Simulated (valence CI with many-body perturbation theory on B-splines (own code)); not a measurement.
## Which ion has this spectrum?

A relativistic CI+MBPT calculation for an atom or ion with 40 electrons gives these levels (cm⁻¹):

```
J  Parity        E     g
0    even        0      
1    even   876113  1.49
4    even   940832  1.05
2    even   961238  1.16
3    even   975529  1.08
2    even  1793645  1.35
0    even  1798235      
4    even  1816388  1.13
3    even  1824455  1.20
```

The energies are calculated, and their last digits are not significant.

**Question.** Which is it?
A. Hs68+
B. Sg66+
C. Rf64+
D. Db65+

**Answer.** D. Db65+, ground level (4d3/2^4) J=0.

Cost: the calculation behind this took 1.8 min on one thread of Arm Neoverse V1. The host was shared with other jobs, which can slow a run.
